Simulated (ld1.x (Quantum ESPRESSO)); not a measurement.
Building the PAW potential for Hg (PBE, scalar-relativistic).

Input for ld1.x (Quantum ESPRESSO) 7.5:

```
&input
   title='Hg', zed=80., rel=1, dft='PBE', iswitch=3,
   config='[Xe] 4f14 5d10 6s1 6p0',
   nld=3, rlderiv=2.95, eminld=-3.0, emaxld=5.0, deld=0.02
 /
 &inputp
   pseudotype=3, lpaw=.true., tm=.true., lloc=-1, rcloc=2.20,
   nlcc=.false.,
   which_augfun='PSQ', rmatch_augfun_nc=.true.,
   file_pseudopw='Hg.UPF', file_wfcaegen='ae.wfc', file_wfcncgen='nc.wfc', file_beta='beta', file_chi='chi', file_wfcusgen='us.wfc'
 /
6
6S  1  0   1.00   0.00  1.70  1.85  0.0
6S  1  0   0.00   0.70  1.70  1.85  0.0
6P  2  1   0.00   0.00  2.40  2.70  0.0
6P  2  1   0.00  -0.10  2.40  2.70  0.0
5D  3  2  10.00   0.00  0.95  1.20  0.0
5D  3  2   0.00  -0.15  0.95  1.20  0.0
 &test
   configts(1)='5d10 6s1 6p0'
 /
```

Command:

```bash
ld1.x < Hg.in > Hg.out
```

Resulting log (shortened: banner, matrices, multipoles, cross overlaps and the repeated all-electron block are left out):

```
[... start of the log left out ...]
       Zero norm: self consistency problem; state:  2 (l=  0, j=0.0)
       Zero norm: self consistency problem; state:  2 (l=  0, j=0.0)

       Warning: n=3, l=2 expected 0 nodes, found 1
       Setting wfc to zero for this iteration
       (This warning will only be printed once per wavefunction)

       Zero norm: self consistency problem; state:  2 (l=  0, j=0.0)
       Zero norm: self consistency problem; state:  2 (l=  0, j=0.0)
       Zero norm: self consistency problem; state:  2 (l=  0, j=0.0)
       Zero norm: self consistency problem; state:  2 (l=  0, j=0.0)
       Zero norm: self consistency problem; state:  2 (l=  0, j=0.0)
       Zero norm: self consistency problem; state:  2 (l=  0, j=0.0)
       Zero norm: self consistency problem; state:  2 (l=  0, j=0.0)
       Zero norm: self consistency problem; state:  2 (l=  0, j=0.0)
       Zero norm: self consistency problem; state:  2 (l=  0, j=0.0)
       Zero norm: self consistency problem; state:  2 (l=  0, j=0.0)
       Zero norm: self consistency problem; state:  2 (l=  0, j=0.0)
       Zero norm: self consistency problem; state:  2 (l=  0, j=0.0)
       Zero norm: self consistency problem; state:  2 (l=  0, j=0.0)
       Zero norm: self consistency problem; state:  2 (l=  0, j=0.0)
       Zero norm: self consistency problem; state:  2 (l=  0, j=0.0)
       Zero norm: self consistency problem; state:  2 (l=  0, j=0.0)
       Zero norm: self consistency problem; state:  2 (l=  0, j=0.0)
       Zero norm: self consistency problem; state:  2 (l=  0, j=0.0)
       Zero norm: self consistency problem; state:  2 (l=  0, j=0.0)
       Zero norm: self consistency problem; state:  2 (l=  0, j=0.0)
       Zero norm: self consistency problem; state:  2 (l=  0, j=0.0)
       Zero norm: self consistency problem; state:  2 (l=  0, j=0.0)

 %%%%%%%%%%%%%%%%%%%%%%%%%%%%%%%%%%%%%%%%%%%%%%%%%%%%%%%%%%%%%%%%%%%%%%%%%%%%%%
     Error in routine run_pseudo (1):
     Errors in PS-KS equation
 %%%%%%%%%%%%%%%%%%%%%%%%%%%%%%%%%%%%%%%%%%%%%%%%%%%%%%%%%%%%%%%%%%%%%%%%%%%%%%

     stopping ...
```

The run stopped because the pseudo-atom solver did not find the valence states with the expected number of nodes, which is the usual sign of a ghost state.

The run took about 0.81 s on one core of a shared server CPU.
